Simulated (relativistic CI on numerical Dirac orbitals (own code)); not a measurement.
Method of calculation: Dirac-Coulomb-Breit CI, orbitals from a KLI potential per configuration, a model potential for QED, unscaled Slater integrals (own radial code, finite nucleus).

The strongest absorption lines from the ground level of an ion, among the configurations computed and to levels below about 47300 eV (vacuum wavelength in nm, gf): 0.02836 (0.0056), 0.02842 (0.036), 0.02937 (0.059), 0.03517 (0.11), 0.03871 (0.0019), 0.03899 (0.27), 0.10328 (0.6), 3.8011 (0.0039).

**Question.** Which ion is it?
A. Cn¹¹⁰⁺
B. Lr⁹⁹⁺
C. Cn¹⁰⁶⁺
D. Cn¹⁰⁸⁺

**Answer.** D. Cn¹⁰⁸⁺ has 4 electrons and the ground level 2s² ¹S0; the strongest line goes to 2s2p ¹P°1. The pattern of lines fixes the number of electrons, and along that sequence the line energies rise steadily with the charge (about as its square where n changes within one kind of shell, about linearly where n is kept but much faster in heavy ions where fine structure, which grows about as Z⁴, sets the gap, and irregularly where shells cross), which fixes Z. Configurations outside the model, such as inner-shell arrays, can give stronger lines. At this charge energies of transitions that change n are usually good to better than 1 %, and those within a shell (Δn = 0) to a few per cent.

LS names give the leading component of a level, which can be under half, so a name can repeat, a term be missing and a line seem to break the LS rules.

Cost: the run behind this needed 0.44 s of wall time on one thread (processor not recorded).
